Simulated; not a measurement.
## A geometry optimisation of CH6AlClGe with r2SCAN-D4/def2-SVP

The starting geometry of this gas-phase singlet was optimised with GFN2-xTB.

```yaml
atoms:
  - { symbol: C, position_ang: [1.8800, -0.1521, 0.1890] }
  - { symbol: Al, position_ang: [0.1271, -0.8870, -0.3790] }
  - { symbol: Cl, position_ang: [-1.0501, 0.6223, -1.4712] }
  - { symbol: Ge, position_ang: [-2.2486, 0.6281, 0.5087] }
  - { symbol: H, position_ang: [2.6794, -0.8529, -0.0769] }
  - { symbol: H, position_ang: [-1.1087, -1.0025, 0.8220] }
  - { symbol: H, position_ang: [1.9510, -0.0085, 1.2738] }
  - { symbol: H, position_ang: [2.1495, 0.8111, -0.2635] }
  - { symbol: H, position_ang: [-0.1231, -2.1319, -1.2654] }
  - { symbol: H, position_ang: [-0.9576, 1.2871, 1.2791] }
```

Where would you expect an optimisation with r2SCAN-D4/def2-SVP to take it?

A new bond forms, giving a structure with Cl3 bridging Al2 and Ge4, H6 bridging Al2 and Ge4, given below by its coordinates. Contacts that close: Ge4–H6 (2.01 → 1.70 Å).

The energy falls by 0.48 eV over 21 steps:

| step | E − E(last) (eV) |
| --- | --- |
| 1 | 0.475 |
| 3 | 0.030 |
| 5 | 0.017 |
| 8 | 0.011 |
| 10 | 0.006 |
| 12 | 0.003 |
| 14 | 0.002 |
| 17 | 0.000 |
| 19 | 0.000 |
| 21 | 0.000 |

Final geometry (Å):

```xyz
10

C     1.8569   -0.1973    0.2196
Al    0.1650   -0.9203   -0.4123
Cl   -1.0035    0.5680   -1.6823
Ge   -2.1374    0.6186    0.5148
H     2.6543   -0.3414   -0.5301
H    -1.1478   -0.7343    0.7972
H     2.1926   -0.7024    1.1418
H     1.7927    0.8812    0.4356
H    -0.1208   -2.3875   -0.9347
H    -0.9532    1.5289    1.0671
```

No frequencies were run, so the end isn't proven a minimum. Run with an electronic-structure code, 44 s on 2 threads of Intel(R) Xeon(R) 6975P-C (Granite Rapids), on a shared host.
